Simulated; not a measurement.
Task: All-electron atom: Lv in [Rn] 5f14 6d10 7s2 7p4 (a chosen configuration; the ground configuration is not known). Method: Dirac Kohn-Sham, PBE, spin-unpolarised, spherical densities, point nucleus; open shells are shared between the two j in proportion to 2j + 1; computed with a radial shooting solver on a logarithmic mesh with Libxc functionals. Some entries of the table are withheld. Estimate them.

| orbital | occ. | eigenvalue (hartree) | <r^2> (bohr^2) |
|---|---|---|---|
| 1s1/2 | 2 | -7849.075 | 0.0001205 |
| 2s1/2 | 2 | -1625.874 | (1) |
| 2p1/2 | 2 | -1574.262 | 0.001087 |
| 2p3/2 | 4 | -1079.964 | 0.002243 |
| 3s1/2 | 2 | -439.0299 | 0.01145 |
| 3p1/2 | 2 | -416.7316 | 0.01001 |
| 3p3/2 | 4 | -296.2636 | 0.01604 |
| 3d3/2 | 4 | -266.5300 | 0.01168 |
| 3d5/2 | 6 | -247.2040 | 0.01318 |
| 4s1/2 | 2 | -127.9080 | 0.05162 |
| 4p1/2 | 2 | (2) | (3) |
| 4p3/2 | 4 | (4) | (5) |
| 4d3/2 | 4 | -68.13968 | 0.06991 |
| 4d5/2 | 6 | -62.83626 | 0.07651 |
| 4f5/2 | 6 | -43.75182 | 0.06467 |
| 4f7/2 | 8 | -42.17332 | 0.06754 |
| 5s1/2 | 2 | -34.62607 | 0.1974 |
| 5p1/2 | 2 | -30.00064 | 0.2047 |
| 5p3/2 | 4 | -19.79425 | 0.2975 |
| 5d3/2 | 4 | -13.54416 | 0.3301 |
| 5d5/2 | 6 | -12.15775 | 0.3611 |
| 6s1/2 | 2 | -7.04089 | 0.7828 |
| 6p1/2 | 2 | -5.31693 | 0.8830 |
| 5f5/2 | 6 | -4.69709 | 0.4660 |
| 5f7/2 | 8 | -4.38436 | 0.4880 |
| 6p3/2 | 4 | -2.98595 | 1.374 |
| 6d3/2 | 4 | -1.06359 | 2.110 |
| 6d5/2 | 6 | -0.85964 | 2.417 |
| 7s1/2 | 2 | -0.78971 | 4.273 |
| 7p1/2 | 1.33333 | -0.38672 | 6.216 |
| 7p3/2 | 2.66667 | -0.14808 | 13.12 |

Result: 
(1) 2s1/2 <r^2> (bohr^2): 0.001705
(2) 4p1/2 eigenvalue (hartree): -117.4707
(3) 4p1/2 <r^2> (bohr^2): 0.05016
(4) 4p3/2 eigenvalue (hartree): -82.72512
(5) 4p3/2 <r^2> (bohr^2): 0.07415

Run time: the calculation behind this took 0.29 s of wall time on one thread (processor not recorded).
